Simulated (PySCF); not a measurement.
Predicted microwave data (PySCF, PBE0-D3(BJ)/def2-SVP geometry optimisation, gas phase) for one isomer of C3H11NOSi3:

```
Rotational constants : A = 1153, B = 797.2, C = 609.6 MHz
Dipole components    : |μa| = 0.44 D, |μb| = 2.24 D, |μc| = 2.13 D
Inertial defect      : -243.05 u·Å²
κ                    : -0.31
```

Task: Which candidate fits, each taken in the one conformer that was computed?
A. `[CH:1]#[C:2][SiH2:3][N:4]([SiH3:5])[SiH2:6][O:7][CH3:8]` with C2–Si3–N4–Si5 122°, Si3–N4–Si6–O7 -20°, N4–Si6–O7–C8 133°
B. `[CH3:1][CH2:2][Si@H:3]([O:4][SiH3:5])[SiH2:6][C:7]#[N:8]` with C1–C2–Si3–O4 66°, C2–Si3–O4–Si5 -37°, C2–Si3–Si6–C7 -44°
C. `[CH3:1][CH2:2][O:3][Si@H:4]([C:5]#[N:6])[SiH2:7][SiH3:8]` with C1–C2–O3–Si4 176°, C2–O3–Si4–C5 -57°, O3–Si4–Si7–Si8 37°
D. `[CH3:1][CH2:2][SiH2:3][Si@@H:4]([C:5]#[N:6])[O:7][SiH3:8]` with C1–C2–Si3–Si4 58°, C2–Si3–Si4–C5 39°, Si3–Si4–O7–Si8 -87°
E. `[CH:1]#[C:2][Si@@H:3]([O:4][SiH3:5])[SiH2:6][NH:7][CH3:8]` with C2–Si3–O4–Si5 -27°, C2–Si3–Si6–N7 61°, Si3–Si6–N7–C8 -62°

Result: C. It is CCO[Si@H](C#N)[SiH2][SiH3], an asymmetric top, point group C1. The candidates at the same level (rigid rotor, commonest isotopes):

```csv
SMILES,A (MHz),B (MHz),C (MHz),μa (D),μb (D),μc (D),Δ (u·Å²),point group,rotor
C#C[SiH2]N([SiH3])[SiH2]OC,1460,942.7,660.2,1.39,0.35,1.03,-116.85,C1,asymmetric top
CC[Si@H](O[SiH3])[SiH2]C#N,1880,644.0,560.5,3.40,0.03,0.29,-151.93,C1,asymmetric top
CC[SiH2][Si@@H](C#N)O[SiH3],1835,632.7,530.7,0.62,2.58,0.51,-121.86,C1,asymmetric top
C#C[Si@@H](O[SiH3])[SiH2]NC,1900,619.7,496.2,1.45,1.06,0.30,-63.04,C1,asymmetric top
CCO[Si@H](C#N)[SiH2][SiH3],1153,797.2,609.6,0.44,2.24,2.13,-243.05,C1,asymmetric top
```

`CC[SiH2][Si@@H](C#N)O[SiH3]` has A 59 % too high; `C#C[Si@@H](O[SiH3])[SiH2]NC` has A 65 % too high; `C#C[SiH2]N([SiH3])[SiH2]OC` has A 27 % too high; `CC[Si@H](O[SiH3])[SiH2]C#N` has A 63 % too high. No structure here is proved a minimum.

Cost: 5 timed runs behind this (PBE0-D3(BJ)/def2-SVP geometry optimisation; inputs of 19 atoms) took 5 to 9.1 min of wall time each (median 5.8 min), on one thread of Arm Neoverse N1 or Arm Neoverse V2. The hosts were shared with other jobs, which can slow a run.
